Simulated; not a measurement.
PSi16H36 nanodot (central Si replaced) (charge 0, multiplicity 2)

Calculation: PBE-D3(BJ)/def2-SVP.

The highest occupied spin orbital is -4.17 eV. The dipole moment is 0.443 e·Å. The vertical ionisation energy (Delta-SCF) is 5.86 eV and the vertical electron affinity (Delta-SCF) is 2.03 eV. The total energy comes out as -4990.7552 Ha and the cost is about 6 core-minutes (a rough figure).

```xyz
53

P      0.2096     0.0721     0.0345
Si    -1.1487    -0.9947     1.5363
Si    -1.2632     1.2570    -1.2736
Si     0.7827    -1.8581    -1.6100
Si     1.4280     1.5991     1.3319
Si    -2.3697    -2.5564     0.2634
Si    -1.5214     0.2677    -3.3987
Si    -2.6176     0.3525     2.8147
Si    -3.5038     1.5039    -0.5646
Si    -0.2011    -3.3333    -3.2039
Si    -0.0389    -2.1701     3.2527
Si    -0.5660     3.4710    -1.6349
Si     0.3758     2.8976     2.9889
Si     2.0529    -3.2838    -0.2415
Si     2.4200    -0.5395    -2.6738
Si     3.1336     0.2957     2.3112
Si     2.7969     3.0490     0.0624
H     -1.5279    -3.7588    -0.0634
H     -2.8932    -1.9383    -1.0034
H     -3.5386    -3.0021     1.1061
H     -0.2342     0.0636    -4.1460
H     -2.3599     1.2575    -4.1715
H     -2.2856    -1.0254    -3.3210
H     -2.1538     0.3280     4.2479
H     -2.6597     1.7806     2.3459
H     -4.0062    -0.2294     2.7581
H     -3.7009     2.7592     0.2398
H     -4.3104     1.6189    -1.8329
H     -4.0206     0.3251     0.2149
H      0.5396    -4.6508    -3.2010
H     -0.1268    -2.7527    -4.5930
H     -1.6456    -3.6266    -2.8923
H      0.4713    -1.2147     4.2957
H      1.0590    -3.0850     2.7980
H     -1.1395    -2.9947     3.8746
H     -0.5259     4.2557    -0.3527
H      0.7702     3.5347    -2.3200
H     -1.6040     4.0815    -2.5411
H      1.3933     3.8178     3.6180
H     -0.7244     3.7306     2.3885
H     -0.2014     2.0165     4.0646
H      2.7837    -2.5076     0.8225
H      3.0800    -3.9979    -1.0845
H      1.1994    -4.3296     0.4285
H      3.6492    -0.4402    -1.8038
H      2.8228    -1.1126    -4.0087
H      1.9149     0.8650    -2.8955
H      3.8276     1.1633     3.3297
H      4.1244    -0.0828     1.2427
H      2.6505    -0.9531     2.9913
H      4.0757     3.1831     0.8519
H      3.1247     2.4701    -1.2848
H      2.2037     4.4214    -0.0985
```
Charge 0, spin multiplicity 2.
